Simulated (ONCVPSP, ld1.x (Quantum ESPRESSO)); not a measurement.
## Hardness and transferability of assorted potentials

Generated with ld1.x 7.5 (TM, RRKJ, ultrasoft, PAW), atompaw 4.2 or ONCVPSP 4.0.1. The cutoff is in Ry: for ld1.x and atompaw files where the sum of valence levels is converged to 10 mRy in a Bessel basis, for ONCV files where the hardest occupied wave has 1 mHa per electron of residual kinetic energy. The error is the largest all-electron minus pseudo excitation energy over each file’s own test configurations (ionisations up to +4, promotions, holes and added fractions of an electron), all of which were solved. The labels leave out finer settings (local radius, basis sizes, second energies), which also bear on the numbers. Spin-polarised tests are not counted. The rows are a selection from randomly drawn settings: files with unsolved tests, undetermined cutoffs or missed reference levels are left out.

A true bound ghost makes a file unfit for plane-wave use even where its test errors are small: the radial tests pick states by their node count and pass the ghost by.

```tsv
element	potential	cutoff (Ry)	largest error (meV)	bound ghosts
Cu	ONCV, PBE, fully relativistic, rc 1.80/0.90/0.90 (spd), local smoothed, core correction no, reference 3p6 3d9 4s2, qcut 3.9/11.8/12.3, projectors 2/2/1	491	-119	s
As	ONCV, PBE, scalar-relativistic, rc 1.16/0.96/0.86 (spd), local smoothed, core correction no, reference 3s2 3p6 3d10 4s2 4p3, qcut 11.8/16.1/16, projectors 2/2/1	234	-125	none
Nb	ONCV, PBEsol, fully relativistic, rc 1.75/1.65/2.20 (spd), local smoothed, core correction yes, reference 4s2 4p6 4d4.5 5s0.5, qcut 7.5/7.7/6.4, projectors 2/3/2	42	-0.5	none
Sn	TM, PBEsol, scalar-relativistic, rc 2.20/1.95 (sp), local smoothed, core correction yes, reference 5s2 5p2	21	-299	none
Ho	TM, LDA (PZ), fully relativistic, rc 3.84/5.14/2.68 (spd), local smoothed, core correction yes, reference 5d1 6s1.5 6p0	18	-81	none
W	ONCV, LDA (Perdew-Zunger), scalar-relativistic, rc 1.35/1.80/2.60 (spd), local smoothed, core correction no, reference 5s2 5p6 5d4 6s1 6p1, qcut 7/6.6/5.9, projectors 3/2/2	45	-4.1	none
At	ultrasoft, PBE, fully relativistic, rc 1.90/2.00/1.40 (spd), local smoothed, core correction yes, reference 5d10 6s2 6p5	80	-46	none
Np	TM semilocal, LDA (PZ), scalar-relativistic, rc 2.75/3.20/3.60/1.45 (spdf), local f, core correction yes, reference 5f4 6d1 7s1 7p0	110	-312	none
Lr	ONCV, PBE, scalar-relativistic, rc 1.75/2.20/2.50 (spd), local smoothed, core correction yes, reference 6s2 6p6 6d1 7s1.75, qcut 5.6/7.2/3.9, projectors 2/2/2	27	-233	none
```

(1) Fill in the row for Tc: ONCV, PBE, scalar-relativistic, rc 1.50/1.50/1.80 (spd), local smoothed, core correction yes, reference 4s2 4p6 4d5 5s2, qcut 9.4/11.4/7.5, projectors 2/2/2.

## Answers

(1) cutoff 73 Ry, largest error -5.8 meV, bound ghosts: none.

Run times: 10 timed runs behind this needed 1.1 to 17 s of wall time each (median 3.6 s), on one thread (processor not recorded).
